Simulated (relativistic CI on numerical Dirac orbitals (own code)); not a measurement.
## Electric-dipole lines of Cf⁹⁴⁺

Calculated at this level of theory: Dirac-Coulomb-Breit CI, orbitals from a KLI potential per configuration, a model potential for QED, unscaled Slater integrals (own radial code, finite nucleus).

Configurations in the expansion (outside the closed core 1s2): 2s2, 2s 2p, 2p2, 2p 3s, 2p 3p, 2s 3s, 2s 3p, 2s 3d, 2s 4s, 2s 4p, 2s 4d, 2s 4f, 3s2, 3s 3p, 3p2. Levels of other configurations are missing.

```tsv
λ vac (Å)	Lower	Upper	A (s⁻¹)	E lower (10³ cm⁻¹)	E upper (10³ cm⁻¹)
0.5130	2s 2p 3P°_2 [5]	2s 4d 3D_3 [43]	1.74e+15	47970	242916
0.5300	2s 2p 3P°_0 [2]	2s 3d 3D_1 [21]	3.69e+15	2369	191054
0.5308	2s 2p 3P°_1 [3]	2s 3d 3D_2 [22]	5.65e+15	2702	191088
0.6836	2s 2p 3P°_2 [5]	2s 3d 3D_3 [25]	5.30e+15	47970	194251
0.6878	2s 2p 1P°_1 [6]	2s 3d 1D_2 [26]	4.69e+15	49061	194449
1.5521	2s 3p 3P°_1 [13]	2s 4d 3D_2 [42]	3.98e+14	177135	241564
1.9152	2s 3p 3P°_2 [19]	2s 4d 3D_3 [43]	5.63e+14	190702	242916
1.9159	2s 3p 1P°_1 [20]	2s 4d 1D_2 [44]	5.14e+14	190789	242983
1.9248	2s 3d 3D_1 [21]	2s 4f 3F°_2 [46]	1.00e+15	191054	243008
1.9264	2s 3d 3D_2 [22]	2s 4f 3F°_3 [45]	1.11e+15	191088	242997
2.0247	2s 3d 3D_3 [25]	2s 4f 3F°_4 [47]	1.12e+15	194251	243640
2.0265	2s 2p 3P°_2 [5]	2p2 3P_2 [9]	1.86e+14	47970	97316
2.0321	2s 3d 1D_2 [26]	2s 4f 1F°_3 [48]	1.05e+15	194449	243658
2.0383	2s2 1S_0 [1]	2s 2p 1P°_1 [6]	2.43e+14	0	49061
2.0451	2s 2p 3P°_1 [3]	2p2 1D_2 [8]	1.79e+14	2702	51599
2.0723	2s 2p 1P°_1 [6]	2p2 3P_2 [9]	1.75e+14	49061	97316
6.8547	2s 3s 3S_1 [11]	2s 3p 3P°_2 [19]	3.00e+13	176114	190702
6.9451	2p 3s 3P°_1 [16]	2p 3p 3D_2 [23]	2.80e+13	178967	193366
7.0116	2p 3s 3P°_2 [27]	2p 3p 3D_3 [35]	2.83e+13	225016	239278
16.601	2s 4s 3S_1 [31]	2s 4p 3P°_2 [39]	7.29e+12	235388	241411
```

Terms are leading LS components. Brackets give the number of a level in order of energy, since labels repeat. The list gives strong lines, with weight on those to low levels, without lines whose two gauges differ by over a factor of 2.5, among the lowest 48 of 58 levels, so that lines to higher ones, which can be the strongest, are missing. Levels whose partners in the same complex of configurations lie outside the list can be far off, and so can their lines. Rates are taken at the computed energies, electric ones in the length gauge.

At this charge energies of transitions that change n are usually good to better than 1 %, and those within a shell (Δn = 0) to a few per cent.

(1) From the table, what is the radiative lifetime of 2s 4d 3D_3?

Results:

(1) The listed rates from this level add up to about 2.30e+15 s⁻¹, 100 % of its decay; with all channels τ = 4.33e-16 s.

LS names give the leading component of a level, which can be under half, so a name can repeat, a term be missing and a line seem to break the LS rules.

Cost: the calculation behind this took 0.38 s of wall time on one thread (processor not recorded).
